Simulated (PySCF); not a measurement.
Two species compared at the same levels of theory.

First species: C₄H₅N₂P.
Atom-mapped SMILES: `[CH2:1]=[CH:2][c:3]1[nH:4][n:5][cH:6][p:7]1` (hydrogens: H8, H9 on C1; H10 on C2; H11 on N4; H12 on C6)

Second species: C4HF6P.
InChI=1S/C4HF6P/c5-2(6)3(7)11-1-4(8,9)10/h1H

Levels: wB97X-D/def2-SVPD for dipole moment, HOMO energy, LUMO energy, HOMO–LUMO gap, static isotropic polarisability and electronic spatial extent ⟨r²⟩ about the centre of nuclear charge; TDDFT wB97X-D/def2-SVPD for lowest singlet excitation; TDA wB97X-D/def2-SVPD for lowest triplet excitation (Tamm–Dancoff); GFN2-xTB for rotational constant A and rotational constant C. Geometries: GFN2-xTB. All species are isolated and taken at one optimised geometry, non-relativistic unless stated. Electronic properties by PySCF.

Dipoles, sizes and rotational constants follow the conformer. The torsions of the flexible species, by atom-mapped SMILES:
- `[CH2:1]=[CH:2][c:3]1[nH:4][n:5][cH:6][p:7]1`: C1–C2–C3–N4 180°
- `[F:1][C:2]([F:3])=[C:4]([F:5])/[P:6]=[CH:7]/[C:8]([F:9])([F:10])[F:11]`: C2–C4–P6–C7 180°, P6–C7–C8–F9 0°

```
                                                         property   column X    column Y
                                                    dipole moment     2.53 D      2.11 D
                                                      HOMO energy   -8.29 eV    -9.72 eV
                                                      LUMO energy    0.09 eV    -1.30 eV
                                                    HOMO–LUMO gap    8.38 eV     8.42 eV
                                        lowest singlet excitation    4.52 eV     4.72 eV
                         lowest triplet excitation (Tamm–Dancoff)    2.87 eV     2.62 eV
                                  static isotropic polarisability    86.6 au     82.8 au
electronic spatial extent ⟨r²⟩ about the centre of nuclear charge  836 bohr²  2621 bohr²
                                            rotational constant A  4.884 GHz   2.431 GHz
                                            rotational constant C  1.377 GHz   0.361 GHz
```

Task: Which column belongs to which species?

Result: Column X is the first species and column Y the second. The first has 12 atoms and 58 electrons, the second 12 and 94.

Task: How does each property change from the first species to the second?

Result: dipole moment -0.42 D; HOMO energy -1.43 eV; LUMO energy -1.39 eV; HOMO–LUMO gap +0.04 eV; lowest singlet excitation +0.20 eV; lowest triplet excitation (Tamm–Dancoff) -0.25 eV; static isotropic polarisability -3.8 au; electronic spatial extent ⟨r²⟩ about the centre of nuclear charge +1785 bohr²; rotational constant A -2.453 GHz; rotational constant C -1.016 GHz.

On the first: In wavenumbers S1 is 36500 cm⁻¹ (1 eV = 8065.54 cm⁻¹). A dipole of 2.53 D is allowed in Cs, and pure rotational transitions are dipole-allowed.

On the second: The vertical singlet–triplet gap S1 − T1 is 2.10 eV (TDDFT singlet less Tamm–Dancoff triplet; S1: HOMO→LUMO, weight 0.96; T1: HOMO→LUMO, weight 0.87). The 8 singlets span 4.72 to 7.70 eV, and their oscillator strengths add up to 0.64.

Run times: of two timed runs behind this (TDDFT wB97X-D/def2-SVPD; inputs of 12 atoms), the shorter took 32 s of wall time and the longer 75 s, on one thread of Arm Neoverse V1 (where recorded). Some hosts were shared with other jobs.
